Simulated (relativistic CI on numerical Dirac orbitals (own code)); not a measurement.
Fm⁹⁰⁺: sensitivity of the levels to the model

Base calculation: Dirac-Coulomb-Breit CI, separate exchange-only KLI orbitals for each configuration, QED by a radiative potential, unscaled Slater integrals.

CI space (outside the closed core 1s2): 2s2 2p6, 2s2 2p5 3s, 2s2 2p5 3p, 2s2 2p5 3d, 2s 2p6 3s, 2s 2p6 3p, 2s2 2p5 4s, 2s 2p6 3d, 2s2 2p5 4p, 2s2 2p5 4d, 2s2 2p5 4f, 2s2 2p4 3s2, 2s2 2p4 3s 3p, 2s2 2p4 3s 3d, 2s2 2p4 3p2, 2s2 2p4 3p 3d. Levels of other configurations are missing.

The lowest level and the first level of each name with at least 55 % of one term (blank where a level has no safe partner in the second run):

| Level | Base (eV) | Shift (eV) |
| --- | --- | --- |
| 2s2 2p6 1S_0 | 0.0 | 0.0 |
| 2s2 2p5 3s 3P°_2 | 15027.3 | -0.3 |
| 2s2 2p5 3s 1P°_1 | 15040.9 | -0.2 |
| 2s2 2p5 3p 3D_3 | 16950.4 | -0.9 |
| 2s2 2p5 3p 1P_1 | 16952.2 | -0.6 |
| 2s2 2p5 3p 3P_2 | 16971.7 | -1.0 |
| 2s2 2p5 3p 1S_0 | 17061.6 | +0.2 |
| 2s2 2p5 3d 3P°_0 | 17185.6 | -0.4 |
| 2s2 2p5 3d 3P°_1 | 17198.6 | -0.5 |
| 2s2 2p5 3d 3F°_4 | 17534.2 | -1.0 |
| 2s2 2p5 3d 3D°_3 | 17560.8 | -0.9 |
| 2s2 2p5 3d 1P°_1 | 17599.4 | -0.6 |
| 2s2 2p5 3s 3P°_0 | 20986.2 | -0.2 |
| 2s2 2p5 3s 3P°_1 | 20988.8 | -0.9 |
| 2s2 2p5 3p 3D_1 | 21219.1 | -1.3 |
| 2s2 2p5 3p 3P_0 | 21307.8 | +1.6 |
| 2s 2p6 3s 3S_1 | 21783.8 | -0.3 |
| 2s 2p6 3s 1S_0 | 21847.9 | -2.4 |
| 2s 2p6 3p 3P°_1 | 22031.0 | +0.8 |
| 2s 2p6 3p 3P°_0 | 22036.3 | -2.3 |
| 2s2 2p5 4s 3P°_2 | 22097.0 | -1.9 |
| 2s2 2p5 4s 1P°_1 | 22103.4 | -3.8 |

At this charge energies of transitions that change n are usually good to better than 1 %, and those within a shell (Δn = 0) to a few per cent.

(1) One thing was changed in a second run, which moved the levels as shown. Which?
A. QED terms removed
B. configuration mixing switched off
C. Breit term removed
D. valence Slater integrals scaled by 0.9

## Answers

(1) B. Configuration mixing switched off. Without mixing, levels that were pushed by configurations of the same parity and J return to their single-configuration places.

LS names give the leading component of a level, which can be under half, so a name can repeat, a term be missing and a line seem to break the LS rules.

Of two timed runs behind this, the shorter took 0.86 s of wall time and the longer 0.87 s, on one thread (processor not recorded).
